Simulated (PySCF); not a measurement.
Se(OMe)2: computed shieldings and shifts

Se(OMe)2, C2H6O2Se, point group C2.

Bonds: Se1-O2 1.791 Å, Se1-O7 1.791 Å, O2-C3 1.412 Å, O7-C8 1.413 Å. C3 carries H4, H5, H6; C8 carries H9, H10, H11.

GIAO calculations in PySCF on the PBE0-D3(BJ)/def2-SVP structure: isolated species, non-relativistic, equivalent atoms averaged; basis pcSseg-1.

(1) Give the isotropic shieldings (ppm) with KT2, PBE0.

(2) And the chemical shifts, against references computed in the same way?

(3) Which part of the shielding of Se1 depends on the functional?

(4) What couplings does B3LYP/pcJ-1 (pcSseg-1 on Se) (without the spin–dipole term) give?

## Answers

(1) 
| atoms | environment | KT2 | PBE0 |
| --- | --- | --- | --- |
| Se1 | selenium bonded to 2 O | -622 | -578 |
| O2/O7 | oxygen bonded to C, Se | 219.5 | 248.5 |
| C3/C8 | carbon bonded to O, 3 H | 118.1 | 120.4 |
| H4/H5/H6/H9/H10/H11 | hydrogen on a carbon bonded to O | 27.22 | 27.38 |
| HOMO–LUMO gap (eV) | – | 3.35 | 5.68 |

(2) 
```tsv
atoms	nucleus, reference	KT2	PBE0
Se1	$^{77}$Se, Me2Se	2343	2347
O2/O7	$^{17}$O, H2O	111.2	86.1
C3/C8	$^{13}$C, TMS	65.1	64.1
H4/H5/H6/H9/H10/H11	$^{1}$H, TMS	3.96	3.89
```

(3) Diamagnetic: KT2 2999, PBE0 2994 ppm; paramagnetic: KT2 -3622, PBE0 -3572 ppm. The diamagnetic part, set mainly by inner electrons, hardly moves; the paramagnetic part goes with low-lying magnetically allowed excitations and carries the spread.

(4) $^{1}J$(C3,H4) = 148.8, $^{1}J$(O2,C3) = 30.1, $^{2}J$(H4,H5) = -11.0, $^{2}J$(O2,H4) = -7.9 Hz (averaged over equivalent pairs; isotopes $^{13}$C, $^{1}$H, $^{17}$O).

Relativistic effects, spin–orbit coupling among them, are left out; they matter for Se and for the light atoms bonded to it. Experimental scales use liquid or dissolved standards, which lie at an offset from isolated H2O (liquid H2O: subtract about 36 ppm).

Cost: 3 timed runs behind this (inputs of 11 atoms) needed 15 to 21 s of wall time each, on one thread of Arm Neoverse V1. Of these: PBE0/pcSseg-1 NMR shielding, 15 s; KT2/pcSseg-1 NMR shielding, 16 s. The times give a sense of scale, and aren't a controlled comparison. The hosts were shared, so the times are rough.
